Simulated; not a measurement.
A structure relaxed at PBE0-D4/def2-SVP, charge 0, singlet:

```xyz
8

Cd   -0.0055   -0.0022    0.0152
C    -0.8854   -0.2280    1.9034
H    -1.4549   -1.1679    1.9572
H    -1.5742    0.6039    2.1134
H    -0.1175   -0.2457    2.6911
C     0.8555    0.2196   -1.8353
C     1.3661    0.3519   -2.9372
H     1.8160    0.4684   -3.9078
```

Question: Give its formula, name or SMILES and point group.

Answer: CdMe(CCH) (C3H4Cd). Point group C3v (tolerance 0.1 Å).

Question: Summarise the bond lengths by kind (pairs closer than 1.2 times the sum of covalent radii, bridged metal pairs left out).

Answer: 2 × C–Cd 2.05 to 2.10 Å; 1 × C–C 1.22 Å; 4 × C–H 1.08 to 1.10 Å. The metal has 2 neighbours: C 2.10 Å, C 2.05 Å.

In the def2 sets Cd takes a core potential; there is no spin–orbit coupling.

Cost: the PBE0-D4/def2-SVP relaxation behind this (8 atoms in its input) took 8 s on 4 threads of AMD EPYC 7B13. The host was shared, and the program was a development build.
